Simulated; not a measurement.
`COB(N)OC` → `[CH2]` (triplet) + `COB(N)O`  (formal loss of a carbene)

Isolated molecules relaxed with PBE0-D4/def2-TZVP; ΔE leaves out vibrations. CCSD(T)/CBS is the MP2 limit (def2-TZVPP, def2-QZVPP) plus CCSD(T) − MP2 in def2-TZVPP, frozen cores. This one scheme is used for every species. Functionals use def2-TZVPP. Triplets are unrestricted, without spin–orbit coupling. Each species was taken in one conformer, which may not be the lowest.

CCSD(T)/CBS gives +378.5 kJ/mol.

Q: Another level gave +382.3 kJ/mol. Which?
A. ωB97X-V/def2-TZVPP
B. r2SCAN-D4/def2-TZVPP
C. SCS-MP2/def2-TZVPP
D. BLYP/def2-TZVPP

A: C. SCS-MP2/def2-TZVPP 382.3, ωB97X-V 394.2, r2SCAN-D4 358.2, BLYP 366.0 kJ/mol.

Largest T1 diagnostic among the species: 0.011.

From BLYP to BHLYP (50 % exact exchange), in def2-TZVPP and without D4, ΔE moves by −6.8 kJ/mol. Leaving LDA and LC-ωPBE aside and taking each functional with its dispersion term where it has one, the values, not all of them listed here, spread over 41.2 kJ/mol, from r2SCAN0-D4 to ωB97X-V. LDA lies +71.7 kJ/mol from PBE without D4.

CCSD(T)/CBS has its own doubt, a few kJ/mol and more with outer-core shells, so smaller differences from it don't rank the levels.

Wall-clock times of runs on species here (3 to 14 atoms): LC-wPBE/def2-TZVPP single point (3 runs), 0.55 to 2.1 s each; CCSD(T)/def2-TZVPP single point (3 runs), 1 s to 4.2 min each. They ran on 2 to 8 threads of AMD EPYC 7R13 or Arm Neoverse V1 (where recorded). Some hosts were shared, and the program was a development build.
